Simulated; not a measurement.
Program: an electronic-structure code. Geometries: PBE0-D4/def2-TZVP. ΔE: electronic, gas phase. CCSD(T)/CBS is the MP2 limit (def2-TZVPP, def2-QZVPP) plus CCSD(T) − MP2 in def2-TZVPP, frozen cores. This one scheme is used for every species. Functionals use def2-TZVPP. B3LYP here is the variant with VWN-RPA as its local correlation; programs differ in this. Elements past krypton have def2 core potentials. For In outer-core shells are correlated without core-valence functions, which leaves a few kJ/mol of doubt a bond. One conformer a species, not always the lowest.

`C[O][In]([CH3])[F]` + NH₃ → `C[O][In]([NH2])[F]` + CH₄  (ligand exchange at the In–C bond)

```
             level  ΔE (kJ/mol)  difference from CCSD(T)/CBS
            PBE-D4         -8.3                          3.1
           BLYP-D4        -12.4                         -1.0
      CAM-B3LYP-D4        -12.2                         -0.8
            B2PLYP        -12.7                         -1.3
          PBE-QIDH         -9.5                          1.9
              BLYP        -12.7                         -1.3
             B3LYP        -11.4                          0.0
           r2SCANh        -10.5                          0.9
      MP2/def2-SVP        -21.2                         -9.8
    MP2/def2-TZVPP        -10.3                          1.1
SCS-MP2/def2-TZVPP        -13.1                         -1.7
   CCSD/def2-TZVPP        -10.3                          1.1
CCSD(T)/def2-TZVPP        -10.6                          0.8
    MP2/def2-QZVPP        -10.7                          0.7
     MP2/CBS(def2)        -11.1                          0.3
    CCSD/CBS(def2)        -11.1                          0.3
       CCSD(T)/CBS        -11.4                            0
```

Largest T1 diagnostic among the species: 0.016.

Leaving LDA and LC-ωPBE aside and taking each functional with its dispersion term where it has one, the values, not all of them listed here, spread over 6.0 kJ/mol, from B97M-V to PBE0-D4. LDA lies +3.5 kJ/mol from PBE without D4. At CCSD(T), def2-SVP lies −7.0 kJ/mol from the extrapolated value and def2-TZVPP +0.8 kJ/mol.

CCSD(T)/CBS has its own doubt, a few kJ/mol and more with outer-core shells, so smaller differences from it don't rank the levels.

Wall times of runs on species here (4 to 11 atoms): BLYP-D4/def2-TZVPP single point (4 runs), 0.25 to 2.8 s each on 2 to 4 threads; LC-wPBE/def2-TZVPP single point (3 runs), 0.75 to 3.3 s each on 2 to 4 threads; CCSD(T)/def2-SVP single point (4 runs), 0.2 to 13 s each on 2 to 4 threads; PBE0-D4/def2-TZVP vibrational analysis (4 runs), 1.7 s to 2.9 min each on 2 to 4 threads, plus one NVIDIA H100 GPU for one of the runs. They ran on AMD EPYC 7R13 or Arm Neoverse V2 (where recorded). Some hosts and some GPUs were shared, and the program was a development build.
